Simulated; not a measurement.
Coulomb parameter of the 5d shell of the osmium ion Os2+ in the model configuration [Xe] 4f14 5d5 6s1, as a second difference U = [E(n + 0.25) + E(n - 0.25) - 2 E(n)] / (0.25)^2 with all orbitals relaxed. "Bare": the charge of the atom changes with n. "Screened": the 6s shell takes up the change at fixed total charge, which measures U(5d,5d) + U(6s,6s) - 2 U(5d,6s). Method: scalar-relativistic Kohn-Sham, SCAN, spin-unpolarised, spherical densities, finite nucleus; meta-GGA in the generalised Kohn-Sham scheme; Fermi nuclear charge, rms radius 5.4126 fm; computed with a radial shooting solver on a logarithmic mesh with Libxc functionals. Estimate both.

Answer. U(bare) = 11.790 eV, U(screened by 6s) = 0.537 eV, against the Slater integral F0(5d,5d) = 14.900 eV with frozen orbitals.

Timing: 5 timed runs behind this needed 0.15 to 0.16 s of wall time each (median 0.16 s), on one thread (processor not recorded).
